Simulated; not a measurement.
Start from `CCBO` and change one atom or group to get `CCB(C)O`.

PBE0-D4/def2-TZVP geometries, multiplicity 1. Each molecule was computed in one conformer, which needn't be the lowest.

```json
{"property": "HOMO energy (ωB97M-V/def2-TZVPP) / eV", "`CCBO`": "-10.61"}
{"property": "LUMO energy (PBE/def2-TZVPP) / eV", "`CCBO`": "-0.90"}
{"property": "LUMO energy (PBE0/def2-TZVPP) / eV", "`CCBO`": "0.11"}
{"property": "LUMO energy (B3LYP/def2-TZVPP) / eV", "`CCBO`": "-0.15"}
{"property": "zero-point energy (PBE0-D4/def2-TZVP) / kJ/mol", "`CCBO`": "244.4"}
{"property": "HOMO–LUMO gap (B3LYP/def2-TZVPP) / eV", "`CCBO`": "7.95"}
```

**Question.** Give the same properties after the change, and the shifts. (Best estimate.)

**Answer.** Computed: 
```json
{"property": "HOMO energy (ωB97M-V/def2-TZVPP) / eV", "`CCB(C)O`": "-10.44", "shift": "0.17"}
{"property": "LUMO energy (PBE/def2-TZVPP) / eV", "`CCB(C)O`": "-0.31", "shift": "0.59"}
{"property": "LUMO energy (PBE0/def2-TZVPP) / eV", "`CCB(C)O`": "0.70", "shift": "0.59"}
{"property": "LUMO energy (B3LYP/def2-TZVPP) / eV", "`CCB(C)O`": "0.37", "shift": "0.52"}
{"property": "zero-point energy (PBE0-D4/def2-TZVP) / kJ/mol", "`CCB(C)O`": "318.3", "shift": "73.9"}
{"property": "HOMO–LUMO gap (B3LYP/def2-TZVPP) / eV", "`CCB(C)O`": "8.30", "shift": "0.35"}
```

With PBE0 the HOMO rises by 0.15 eV and the LUMO rises by 0.59 eV, so the gap widens by about 0.44 eV. PBE moves the HOMO by 0.14 eV and ωB97M-V by 0.17 eV. The zero-point energy changes by 73.9 kJ/mol with +9 modes.

B3LYP here is the variant with VWN-RPA as its local correlation; programs differ in this.

Positive LUMOs are unbound, so they and the gaps depend on the basis.

Wall times of runs on species here (11 to 14 atoms): PBE0-D4/def2-TZVPP single point (2 runs), 3 to 5.5 s each; B97M-V/def2-TZVPP single point (2 runs), 9.5 to 15 s each; wB97M-V/def2-TZVPP single point (2 runs), 12 to 19 s each; PBE0-D4/def2-TZVP relaxation (2 runs), 35 to 51 s each; PBE0-D4/def2-TZVP vibrational analysis (2 runs), 3.1 to 4 min each. They ran on 2 to 4 threads of Arm Neoverse V2 (where recorded). Some hosts were shared with other jobs. The program was a development build.
